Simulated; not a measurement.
Reactions of `[CH3][SnH2][SiH2]N`.

Computed with an electronic-structure code on PBE0-D4/def2-TZVP structures; ΔE is electronic, products minus reactants. CCSD(T)/CBS adds triple-zeta CCSD(T) − MP2 to the extrapolated MP2 energy (def2 sets, frozen cores). This one scheme is used for every species, atoms too. Functionals use def2-TZVPP. Open shells (•) are unrestricted, without spin–orbit coupling. Spin–orbit coupling would lower the free atoms: a little for C, Si; strongly for Sn. Elements past krypton have def2 core potentials. Bonds to Se, Sn are less sure, by a few kJ/mol each and by 10 to 20 or more in all where they break to atoms, as the def2 sets lack core-valence functions. Scalar relativity is left out up to krypton. Each species was taken in one conformer, which may not be the lowest. Close contacts that the SMILES don't draw, and that count in the energies: S···Al 2.53 Å in `F[SiH]([AlH2])S`.

| reaction | B2PLYP (kJ/mol) | CCSD/CBS(def2) (kJ/mol) | MP2/CBS(def2) (kJ/mol) | CCSD(T)/CBS(def2) (kJ/mol) |
| --- | --- | --- | --- | --- |
| `[CH3][SnH2][SiH2]N` → C• + 9 H• + N• + Si• + Sn• | 4003 | 4034 | 4053 | 4081 |
| `[CH3][SnH2][SiH2]N` + `N[SiH](O)O` → `N[SiH2]O[SiH](N)O` + `[CH3][SnH3]` | -114 | -112 | -111 | -111 |
| `[CH3][SnH2][SiH2]N` + `N=C=O` → `[CH3][SnH2][N]=C=O` + `N[SiH3]` | -43 | -42 | -43 | -39 |
| `[CH3][SnH2][SiH2]N` + H₂Se → `[CH3][SnH2][SeH]` + `N[SiH3]` | -67 | -68 | -73 | -67 |
| `[CH3][SnH2][SiH2]N` + CH₃SH → `C[S][SnH2][CH3]` + `N[SiH3]` | -42 | -43 | -50 | -44 |
| `[CH3][SnH2][SiH2]N` + `N=C(N)F` → `N=C(N)[SiH2]N` + `[CH3][SnH2][F]` | -73 | -77 | -83 | -78 |
| `[CH3][SnH2][SiH2]N` + `F[SiH]([AlH2])S` → `N[SiH2][SiH](F)S` + `[CH3][SnH2][AlH2]` | -21 | -24 | -20 | -20 |
| `[CH3][SnH2][SiH2]N` + `F[SiH]([SiH3])C[SiH3]` → `N[SiH2][SiH](F)[SiH3]` + `[CH3][SnH2][CH2][SiH3]` | 48 | 47 | 49 | 46 |
| `[CH3][SnH2][SiH2]N` + `O[SiH2]SS` → `[CH3][SnH2][SiH2]O` + `N[SiH2]SS` | -2 | -2 | -1 | -1 |
| `[CH3][SnH2][SiH2]N` + `C[NH][AlH][F]` → `[CH3][SnH2][CH3]` + `N[SiH2][NH][AlH][F]` | -122 | -126 | -134 | -126 |

Largest T1 diagnostic: 0.018, for `N=C=O`.

Wall-clock times of runs on species here (3 to 14 atoms): PBE0-D4/def2-TZVPP single point (26 runs), 0.35 to 5.5 s each on 2 to 4 threads, plus one NVIDIA H100 GPU for 3 of the runs; PBE0-D4/def2-TZVP vibrational analysis (17 runs), 4.5 s to 2.8 min each on 2 to 4 threads, plus one NVIDIA H100 GPU for one of the runs. They ran on various AMD EPYC, Arm Neoverse and Intel Xeon processors (where recorded). Some hosts and some GPUs were shared, so the times are rough. The program was a development build.
